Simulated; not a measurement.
Basis-set series for CH8BNSSi. The species carries charge 0 and has multiplicity 1. The bonds changed during the relaxation, so this is another structure than the one it started from. The structure was optimised at the PBE0-D4/def2-TZVP level. It is one conformer, not always the lowest.

```xyz
13

B     0.054   -1.658    1.171
C    -1.163   -0.709    1.349
S     0.322    0.387    1.179
Si    0.511    0.459   -0.992
N     0.552    2.033   -1.646
H     0.600   -2.129    2.124
H     0.295   -2.079    0.070
H    -1.873   -0.528    0.546
H    -1.587   -0.530    2.333
H    -0.684   -0.263   -1.484
H     1.800   -0.176   -1.336
H    -0.242    2.650   -1.605
H     1.417    2.543   -1.709
```

```
functional       basis  functions  energy (Eh)  HOMO (eV)  LUMO (eV)
   PBE0-D4    def2-SVP        118   -809.52857      -7.51       0.34
   PBE0-D4  def2-TZVPP        289   -809.91471      -7.58      -0.09
   ωB97M-V    def2-SVP        118   -809.81415      -9.67       2.33
   ωB97M-V  def2-TZVPP        289   -810.20795      -9.75       1.61
```

(1) Give the rows for def2-QZVPP. (An estimate is asked.)

## Answers

(1) Computed: 
| functional | basis | functions | energy (Eh) | HOMO (eV) | LUMO (eV) |
| --- | --- | --- | --- | --- | --- |
| PBE0-D4 | def2-QZVPP | 551 | -809.94438 | -7.60 | -0.25 |
| ωB97M-V | def2-QZVPP | 551 | -810.23577 | -9.77 | 1.18 |

Positive LUMOs are unbound and depend on the basis.

Wall times of runs on this molecule (13 atoms): PBE0-D4/def2-SVP single point, 0.95 s; wB97M-V/def2-SVP single point, 3.2 s; B97M-V/def2-TZVPP single point, 6.5 s; PBE0-D4/def2-QZVPP single point, 10 s; wB97M-V/def2-QZVPP single point, 18 s; PBE0-D4/def2-TZVP vibrational analysis, 2.6 min. They ran on 4 threads of Intel Xeon Platinum 8488C. The hosts were shared with other jobs. The program was a development build.
